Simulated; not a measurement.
`FC[SiH2][InH2]` + H₂ → `[SiH3][InH2]` + `CF`  (hydrogenolysis of the Si–C bond)

Program: an electronic-structure code. Geometries: PBE0-D4/def2-TZVP. ΔE: electronic, gas phase. CCSD(T)/CBS adds triple-zeta CCSD(T) − MP2 to the extrapolated MP2 energy (def2 sets, frozen cores). This one scheme is used for every species. DFT in def2-TZVPP. Elements past krypton have def2 core potentials. For In outer-core shells are correlated without core-valence functions, which leaves a few kJ/mol of doubt a bond. One conformer a species, not always the lowest.

`FC[SiH2][InH2]`:

Cartesian coordinates in Å:
```
F -0.288 1.604 0.381
C -0.627 0.494 1.199
Si -0.069 -1.089 0.272
In 0.852 0.226 -1.739
H -1.705 0.546 1.364
H -0.117 0.643 2.153
H 0.896 -1.843 1.121
H -1.249 -1.973 0.053
H 2.488 0.777 -1.737
H -0.181 0.614 -3.067
```

H₂:

Cartesian coordinates in Å:
```
H 0.077 0.364 -0.030
H -0.077 -0.364 0.030
```

`[SiH3][InH2]`:

Cartesian coordinates in Å:
```
Si 0.584 -0.564 -0.781
In -0.779 0.714 0.991
H -0.265 -1.227 -1.808
H 1.423 -1.614 -0.136
H 1.507 0.368 -1.488
H -2.502 0.828 0.918
H 0.032 1.495 2.304
```

`CF`:

Cartesian coordinates in Å:
```
C -0.009 -0.055 -0.025
F 0.194 1.180 0.549
H 0.001 0.051 -1.113
H -0.976 -0.445 0.300
H 0.789 -0.731 0.289
```

```
         level  ΔE (kJ/mol)  difference from CCSD(T)/CBS
     r2SCAN-D4        -32.3                          2.2
        B2PLYP        -43.2                         -8.7
        revPBE        -43.5                         -9.0
        r2SCAN        -33.9                          0.6
       r2SCANh        -36.8                         -2.3
     CAM-B3LYP        -46.1                        -11.6
   HF/def2-SVP        -70.3                        -35.8
 HF/def2-TZVPP        -70.4                        -35.9
MP2/def2-TZVPP        -35.5                         -1.0
 HF/def2-QZVPP        -70.8                        -36.3
   CCSD(T)/CBS        -34.5                            0
```

Largest T1 diagnostic among the species: 0.014.

The D4 term adds +10.7 kJ/mol with B3LYP and +5.7 kJ/mol with PBE0; it sums over pairs of atoms, weighted by their polarisabilities, and B3LYP, whose exchange is more repulsive, gets the larger term. In def2-TZVPP, CCSD(T) changes the Hartree–Fock value by +30.7 kJ/mol (the triples alone add +6.1 kJ/mol) and MP2 changes it by +34.8 kJ/mol.

CCSD(T)/CBS has its own doubt, a few kJ/mol and more with outer-core shells, so smaller differences from it don't rank the levels.

B3LYP here is the variant with VWN-RPA as its local correlation; programs differ in this.

Wall-clock times of runs on species here (2 to 10 atoms): CCSD(T)/def2-SVP single point (4 runs), 0.1 to 5.5 s each on 2 to 4 threads; PBE0-D4/def2-TZVPP single point (4 runs), 0.05 to 2.9 s each on 2 to 4 threads; PBE0-D4/def2-TZVP relaxation (4 runs), 0.15 to 64 s each on 2 to 4 threads; CCSD(T)/def2-QZVPP single point (2 runs), 0.15 to 16 s each on 2 threads; MP2/def2-QZVPP single point (2 runs), 6.5 to 18 s each on 2 to 4 threads; PBE0-D4/def2-TZVP vibrational analysis (4 runs), 0.15 s to 2.3 min each on 2 to 4 threads. The processor was Arm Neoverse V2 (where recorded). Some hosts were shared, so the times are rough. The program was a development build.
